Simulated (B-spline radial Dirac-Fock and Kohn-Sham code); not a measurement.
**Elastic and transport cross sections of polonium for electrons**

Calculated with a radial finite-basis atomic code, using relativistic (Dirac) partial waves in the static field of the Dirac-Fock atom with Furness-McCarthy exchange, without polarisation or absorption potentials. σ_tr1 and σ_tr2 weight the cross section with 1 − P₁ and 1 − P₂ of cos θ; "backward" is the share scattered beyond 90°.

```
energy (eV)  σ (a₀²)  σ_tr1 (a₀²)  σ_tr2 (a₀²)  σ/σ_tr1  backward (%)
       3000     6.75        0.854        0.894     7.90           5.1
       4080     5.75        0.585        0.681     9.84           3.8
       4460     5.49        0.522        0.626     10.5           3.4
       5000     5.17        0.451        0.562     11.5           3.1
       5590     4.87        0.389        0.503     12.5           2.7
       6630        ?            ?            ?        ?             ?
       6750     4.39        0.302        0.414     14.5           2.3
       7620     4.11        0.256        0.364     16.0           2.0
      10000     3.52        0.176        0.268     20.1           1.5
      11000     3.34        0.154        0.240     21.7           1.4
      11900     3.19        0.137        0.219     23.2           1.3
      19800     2.37       0.0657        0.116     36.0          0.74
      20000     2.35       0.0647        0.115     36.3          0.73
      20200     2.34       0.0638        0.113     36.6          0.72
      30000     1.84       0.0355       0.0672     51.9          0.46
      33900     1.71       0.0296       0.0570     57.8          0.40
```

Question: Fill in the row for 6.63 keV.

Answer: σ = 4.43 a₀², σ_tr1 = 0.310 a₀², σ_tr2 = 0.422 a₀², σ/σ_tr1 = 14.3, backward 2.3 %. The ratio σ/σ_tr1 is roughly the number of elastic collisions that randomise the direction.
